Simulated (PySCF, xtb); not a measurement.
2,3,3,3-tetrafluoropropene (C3H2F4), SMILES C(F)(=C)C(F)(F)F.

GFN2-xTB (xtb) at its own geometry gives an orbital gap of 5.22 eV and a dipole moment of 3.18 D.

Coordinates come from a B3LYP-D3(BJ)/def2-SVP optimisation.

Q: What does B3LYP/def2-TZVP (PySCF) give? (An estimate is asked for; the answer gives what the named calculation found.)

A: gap 7.23 eV (levels -8.30 and -1.07 eV), dipole 2.13 D.
